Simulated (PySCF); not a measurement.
Cartesian coordinates in Å; atom numbers follow the order of the lines, from 1:
```xyz
28

In   -0.001    0.008   -1.130
C    -0.014    0.006    1.344
N    -0.019   -0.022    2.507
C    -0.014   -0.056    3.915
H    -1.020    0.167    4.296
H     0.692    0.692    4.301
H     0.289   -1.054    4.261
C     2.184    0.161   -1.324
C     2.958   -0.889   -0.537
H     2.492    1.178   -1.027
H     2.422    0.082   -2.399
H     4.052   -0.802   -0.663
H     2.759   -0.821    0.547
H     2.683   -1.914   -0.840
C    -1.232    1.817   -1.342
C    -0.676    3.034   -0.612
H    -2.250    1.581   -0.989
H    -1.330    2.029   -2.420
H    -1.311    3.932   -0.728
H    -0.578    2.855    0.472
H     0.329    3.305   -0.975
C    -0.945   -1.970   -1.320
C    -2.299   -2.087   -0.631
H    -0.242   -2.727   -0.932
H    -1.046   -2.185   -2.398
H    -2.748   -3.093   -0.732
H    -2.232   -1.880    0.451
H    -3.030   -1.370   -1.039
```

Computational details: PBE0/pcSseg-1 (def2-TZVP on In) with gauge-including orbitals, PBE0-D3(BJ)/def2-SVP geometry, in PySCF 2.14 (scalar relativity only through the core potential, one computed conformer, rapidly exchanging positions averaged, no solvent model).

References, each an isolated molecule treated in the same way: $^{13}$C (σ = 184.41 ppm), $^{1}$H (σ = 31.27 ppm) against TMS; $^{15}$N (σ = 265.67 ppm) vs NH3.

```
                              atoms   nucleus  count  δ (ppm)
                         C8/C15/C22  $^{13}$C      3      1.2
            H10/H11/H17/H18/H24/H25   $^{1}$H      6     0.30
                           H5/H6/H7   $^{1}$H      3     3.29
                                 N3  $^{15}$N      1    185.5
                         C9/C16/C23  $^{13}$C      3     16.1
H12/H13/H14/H19/H20/H21/H26/H27/H28   $^{1}$H      9     1.22
                                 C4  $^{13}$C      1        ?
                                 C2  $^{13}$C      1        ?
```

Estimate the values marked ?.

## Answers


- C2: 164.9 ppm, carbon bonded to In, N
- C4: 25.8 ppm, carbon bonded to N, 3 H

In is described by an effective core potential, so it has no shielding of its own here; spin–orbit effects on the atoms bonded to it, which can be large, are absent, and the values of these neighbours are rough. Shifts are as computed, not scaled to solution data. Of 1313 compounds with measured shifts, 239 miss one by over three times the rms of a fit or turn the order of signals round; such compounds aren't used in these exercises. Experimental scales use liquid or dissolved standards, which lie at an offset from isolated NH3 (liquid NH3: subtract about 20 ppm). Unscaled 15N shifts of sp2 nitrogen come out 20 to 40 ppm too high even then.

Timing: a run of the PBE0/pcSseg-1 In:def2-TZVP NMR shielding calculation behind this (28 atoms in its input) took 75 s of wall time on 2 threads of Intel Xeon Platinum 8488C, with a peak memory of 2.3 GiB. The host was shared, so the time is rough.
